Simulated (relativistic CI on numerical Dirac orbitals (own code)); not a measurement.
Radial Dirac CI calculation of Hg⁶⁴⁺.

Command:

```sh
python run_levels.py task.json out
```

Input:

```
atom Hg  Z=80  charge=64  electrons=16
nucleus A=202  rms_radius_fm=5.4648
hamiltonian dirac-coulomb  breit=on  qed=on  c_scale=1
orbitals kli  potential=per-configuration
slater_scale 1
correlation none
mixing on
grid step=0.03 r_max=2.1
scf mixing=0.4 start=green max_iterations=150 tolerance=2e-08 node_fill=0.05
configurations
  [Ne] 3s2 3p4
  [Ne] 3s2 3p3 3d
  [Ne] 3s 3p5
  [Ne] 3s2 3p2 3d2
  [Ne] 3p6
end
```

Output:

```
SCF 1: [Ne] 3s2 3p4
 iter      energy (Ha)   residual   last orbital (Ha)
    1    -14883.141011   5.37e+00   -328.63301
    2    -14913.620691   3.18e+00   -301.44433
    3    -14929.826862   6.11e-02   -265.32932
    4    -14929.828864   1.93e-02   -265.38406
    5    -14929.830800   2.75e-04   -265.19230
    6    -14929.830788   3.38e-05   -265.19563
    7    -14929.830790   1.29e-06   -265.19529
    8    -14929.830790   1.79e-08   -265.19528
SCF 2: [Ne] 3s2 3p3 3d
 iter      energy (Ha)   residual   last orbital (Ha)
    1    -14863.128586   5.38e+00   -320.55043
    2    -14894.325729   3.19e+00   -290.61251
    3    -14910.888025   6.49e-02   -251.10189
    4    -14910.892532   2.16e-02   -251.19986
    5    -14910.894850   3.72e-04   -250.97856
    6    -14910.894835   5.56e-05   -250.98317
    7    -14910.894836   4.00e-07   -250.98407
    8    -14910.894836   8.68e-09   -250.98407
SCF 3: [Ne] 3s 3p5
 iter      energy (Ha)   residual   last orbital (Ha)
    1    -14860.959074   5.40e+00   -328.63301
    2    -14892.107841   3.20e+00   -301.24601
    3    -14908.631586   6.13e-02   -264.92266
    4    -14908.634725   1.97e-02   -264.98619
    5    -14908.636570   1.89e-04   -264.78748
    6    -14908.636565   2.05e-05   -264.78988
    7    -14908.636566   1.75e-06   -264.78967
    8    -14908.636566   1.60e-08   -264.78966
SCF 4: [Ne] 3s2 3p2 3d2
 iter      energy (Ha)   residual   last orbital (Ha)
    1    -14842.696757   5.41e+00   -320.55043
    2    -14874.655357   3.20e+00   -290.35299
    3    -14891.593653   6.54e-02   -250.55962
    4    -14891.600992   1.82e-02   -250.68351
    5    -14891.602475   2.40e-04   -250.45388
    6    -14891.602496   1.02e-05   -250.45487
    7    -14891.602497   4.51e-07   -250.45475
    8    -14891.602497   6.73e-09   -250.45475
SCF 5: [Ne] 3p6
 iter      energy (Ha)   residual   last orbital (Ha)
    1    -14837.748485   5.43e+00   -328.63301
    2    -14869.624541   3.21e+00   -301.05033
    3    -14886.493774   6.30e-02   -264.51007
    4    -14886.498118   2.14e-02   -264.59753
    5    -14886.500118   3.59e-04   -264.38240
    6    -14886.500102   4.77e-05   -264.38701
    7    -14886.500105   1.01e-06   -264.38649
    8    -14886.500105   2.26e-08   -264.38648
    9    -14886.500105   3.41e-09   -264.38648
orbital energies (Ha): 1s -3245.8230  2s -730.3049  2p1/2 -710.8078  2p3/2 -637.7730  3s -291.8030  3p1/2 -284.4330  3p3/2 -265.1953
configuration averages (Ha): Dirac-Coulomb, Breit, QED
  3s2 3p4                     -14929.830790   18.912410   15.410184
  3s2 3p3 3d                  -14910.894836   18.702406   15.375374
  3s 3p5                      -14908.636566   18.976565   15.195209
  3s2 3p2 3d2                 -14891.602497   18.501172   15.340601
  3p6                         -14886.500105   19.050329   14.980477
levels: no., configuration, term, J, E (cm-1), weight
   1 3s2 3p4                3P   2                0.0  0.68
   2 3s2 3p4                1S   0           162168.3  0.64
   3 3s2 3p3 3d             3D*  2          2107685.2  0.32
   4 3s2 3p3 3d             3F*  3          2189454.6  0.28
   5 3s2 3p3 3d             3D*  1          2189660.4  0.34
   6 3s2 3p3 3d             3P*  0          2190583.7  0.63
   7 3s2 3p3 3d             3F*  4          3071701.2  0.51
   8 3s2 3p3 3d             3D*  2          3149094.3  0.34
   9 3s2 3p3 3d             3D*  3          3318072.2  0.44
  10 3s2 3p3 3d             3D*  1          3417368.7  0.34
  11 3s2 3p4                3P   1          4104293.8  0.99
  12 3s2 3p4                1D   2          4191873.5  0.68
  13 3s2 3p2 3d2            3F   2          4287539.0  0.41
  14 3s2 3p2 3d2            3P   0          4519165.3  0.59
lowest total energy -14908.381976 Ha
end: converged
```

Against the reference input this run has: grid step 0.03. The reference run ends at -14908.382303 Ha with Breit and QED terms.
